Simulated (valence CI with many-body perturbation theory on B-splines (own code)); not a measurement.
**Rg6+: calculated level list**

Calculated by relativistic CI+MBPT: five valence electrons over a frozen Dirac-Fock core [Rn] 5f14, a basis of 7 s, 7 p, 8 d, 6 f, 4 g, 1 h functions for each j, with the one-electron correlation potential Σ1 (screened to all orders), the two-electron term Σ2, the three-electron term Σ3, Breit, model QED; selected single and double excitations, second order for the rest, scaled by the run's own slope (own B-spline code, finite nucleus).

No measured levels were compared; by estimate terms of the open shell hold to 2 to 4 % of their energy, and close levels can change places; different configurations can be misplaced against each other by 1,000 to 8,000 cm⁻¹. Among the levels kept, up to 1600 cm⁻¹ of a level comes from second order outside the variational space, and about a tenth of that is noise between levels of different J, which matters for small intervals. The start configuration was taken from a lighter ion of the sequence.

Levels 181 to 209 of 209, with energies above the lowest level, (6d3/2^4 6d5/2) J=5/2. "Leading %" is the weight of the configuration and term that name the level; weights of strongly mixed levels are sums over their largest components and can fall short. In the jj column 3d3/2^4 stands for four electrons in 3d with j = 3/2. Lifetimes count E1, E2, E3, M1 and M2 decay at the calculated energies, and are blank where another channel may lead or the interval is too uncertain; long ones can be off by a factor of two.

| No. | Configuration | Term | J | E (cm⁻¹) | Leading % | Leading jj | Lifetime |
| --- | --- | --- | --- | --- | --- | --- | --- |
| 181 | 6d⁴7p | ⁴F° | 5/2 | 245980 | 25 | 6d3/2^3 6d5/2 7p3/2 (74 %) | 53.4 ps |
| 182 | 6d⁴7p | ⁴P° | 3/2 | 246030 | 23 | 6d3/2^3 6d5/2 7p3/2 (70 %) | 65.6 ps |
| 183 | 6d³7s7p | ⁴H° | 9/2 | 246670 | 11 | 6d3/2^2 6d5/2 7s 7p1/2 (57 %) | 422 ps |
| 184 | 6d⁴7p | ⁴F° | 5/2 | 246820 | 9 | 6d3/2^3 6d5/2 7p3/2 (68 %) | 84.0 ps |
| 185 | 6d⁴7p | ²F° | 7/2 | 248410 | 24 | 6d3/2^3 6d5/2 7p3/2 (78 %) | 71.7 ps |
| 186 | 6d⁴7p | ²H° | 9/2 | 248940 | 22 | 6d3/2^3 6d5/2 7p3/2 (71 %) | 61.3 ps |
| 187 | 6d⁴7p | ⁴G° | 9/2 | 249400 | 11 | 6d3/2^3 6d5/2 7p3/2 (55 %) | 112 ps |
| 188 | 6d⁴7p | ⁴F° | 7/2 | 249520 | 17 | 6d3/2 6d5/2^3 7p1/2 (33 %) | 112 ps |
| 189 | 6d³7s7p | ⁶F° | 5/2 | 250020 | 10 | 6d3/2^2 6d5/2 7s 7p1/2 (57 %) | 103 ps |
| 190 | 6d⁴7p | ⁴D° | 3/2 | 251060 | 29 | 6d3/2 6d5/2^3 7p1/2 (57 %) | 141 ps |
| 191 | 6d⁴7p | ⁴D° | 1/2 | 251100 | 21 | 6d3/2^3 6d5/2 7p3/2 (37 %) | 96.4 ps |
| 192 | 6d³7s² | ²D | 3/2 | 251130 | 65 | 6d5/2^3 7s^2 (66 %) | 4.09 μs |
| 193 | 6d⁴7p | ²G° | 7/2 | 251450 | 19 | 6d3/2^3 6d5/2 7p3/2 (54 %) | 72.6 ps |
| 194 | 6d⁴7p | ²H° | 9/2 | 251730 | 18 | 6d3/2 6d5/2^3 7p1/2 (46 %) | 148 ps |
| 195 | 6d⁴7p | ⁴P° | 1/2 | 252290 | 32 | 6d3/2 6d5/2^3 7p1/2 (43 %) | 121 ps |
| 196 | 6d⁴7p | ²F° | 5/2 | 253060 | 10 | 6d3/2 6d5/2^3 7p1/2 (45 %) | 155 ps |
| 197 | 6d⁴7p | ⁴D° | 3/2 | 254030 | 13 | 6d3/2^3 6d5/2 7p3/2 (43 %) | 111 ps |
| 198 | 6d⁴7p | ⁴F° | 5/2 | 254260 | 10 | 6d3/2^3 6d5/2 7p3/2 (33 %) | 137 ps |
| 199 | 6d⁴7p | ²P° | 1/2 | 254590 | 34 | 6d3/2 6d5/2^3 7p1/2 (46 %) | 125 ps |
| 200 | 6d³7s7p | ⁶D° | 7/2 | 254640 | 11 | 6d3/2^2 6d5/2 7s 7p1/2 (41 %) | 110 ps |
| 201 | 6d³7s7p | ⁴G° | 11/2 | 255190 | 12 | 6d3/2^2 6d5/2 7s 7p1/2 (73 %) | 237 ps |
| 202 | 6d³7s7p | ⁶P° | 3/2 | 255980 | 20 | 6d3/2^2 6d5/2 7s 7p1/2 (62 %) | 99.8 ps |
| 203 | 6d⁴7p | ⁴D° | 5/2 | 256320 | 23 | 6d3/2 6d5/2^3 7p1/2 (39 %) | 81.5 ps |
| 204 | 6d³7s7p | ⁴H° | 7/2 | 256450 | 17 | 6d3/2^2 6d5/2 7s 7p1/2 (45 %) | 188 ps |
| 205 | 6d³7s7p | ²D° | 3/2 | 257320 | 11 | 6d3/2^2 6d5/2 7s 7p1/2 (45 %) | 146 ps |
| 206 | 6d³7s² | ²D | 5/2 | 257450 | 63 | 6d5/2^3 7s^2 (86 %) | 4.40 μs |
| 207 | 6d⁴7p | ²P° | 3/2 | 259120 | 21 | 6d3/2 6d5/2^3 7p1/2 (41 %) | 164 ps |
| 208 | 6d³7s7p | ⁴F° | 9/2 | 259590 | 19 | 6d3/2^2 6d5/2 7s 7p1/2 (59 %) | 122 ps |
| 209 | 6d⁴7p | ²F° | 5/2 | 260050 | 24 | 6d3/2 6d5/2^3 7p1/2 (42 %) | 187 ps |

Where two levels of one J and parity lie close, their mixing, g and order are uncertain.

Cost: the run behind this took 16 min of wall time on one thread of Intel Xeon at 2.3 GHz. The host was shared with other jobs, which can slow a run.
